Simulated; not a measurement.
Results of a calculation; reference values are marked as such.
The mendelevium ion Md+, configuration [Hg] 5f13 6p5 7s1 7p1 (not the ground configuration).

Code: a radial shooting solver on a logarithmic mesh with Libxc functionals. Model: scalar-relativistic Kohn-Sham, PBEsol, spin-unpolarised, spherical densities, finite nucleus; Fermi nuclear charge, rms radius 5.89 fm (estimated from 0.836 A^(1/3) + 0.57 fm).

Energy parts (hartree):
part                       energy
total                 -35598.9070
kinetic                43732.5620
electron-nucleus      -91814.9297
Hartree                13035.7975
exchange-correlation    -552.3368

Orbitals (lengths in bohr, moments of r in powers of bohr; <r^-3> diverges for s and p1/2):
| orbital | occ. | eigenvalue (hartree) | <1/r> | <r^-3> | <r> |
|---|---|---|---|---|---|
| 1s | 2 | -5371.931 | 146.7 | - | 0.01181 |
| 2s | 2 | -1042.734 | 34.65 | - | 0.04952 |
| 2p | 6 | -834.4774 | 27.27 | 71430 | 0.04751 |
| 3s | 2 | -271.1636 | 12.64 | - | 0.1281 |
| 3p | 6 | -214.5536 | 10.60 | 17980 | 0.1346 |
| 3d | 10 | -172.3180 | 9.712 | 1817 | 0.1231 |
| 4s | 2 | -72.94498 | 5.541 | - | 0.2749 |
| 4p | 6 | -54.52582 | 4.739 | 4965 | 0.3004 |
| 4d | 10 | -38.43504 | 4.272 | 465.4 | 0.3103 |
| 4f | 14 | -22.26097 | 3.933 | 107.7 | 0.2995 |
| 5s | 2 | -17.15186 | 2.573 | - | 0.5560 |
| 5p | 6 | -11.21960 | 2.177 | 1295 | 0.6321 |
| 5d | 10 | -5.68543 | 1.829 | 102.0 | 0.7296 |
| 6s | 2 | -2.75542 | 1.087 | - | 1.223 |
| 6p | 5 | -1.39251 | 0.8323 | 193.9 | 1.551 |
| 5f | 13 | -0.68045 | 1.261 | 12.47 | 1.060 |
| 7s | 1 | -0.44908 | 0.3877 | - | 3.228 |
| 6d | 0 | -0.35032 | 0.4877 | 5.973 | 2.614 |
| 7p | 1 | -0.24943 | 0.2790 | 18.87 | 4.420 |

The highest occupied level is 7p at -6.787 eV. The configuration is held as typed, so some empty levels lie below it. The electron density at the nucleus is 1.494e+07 e/bohr^3 (large components only). Summed over all electrons, <r^2> = 81.46 bohr^2, which gives a Langevin (diamagnetic) susceptibility term of -64.5 x 10^-6 cm^3/mol.

Cost: the run behind this needed 0.22 s of wall time on one thread (processor not recorded).
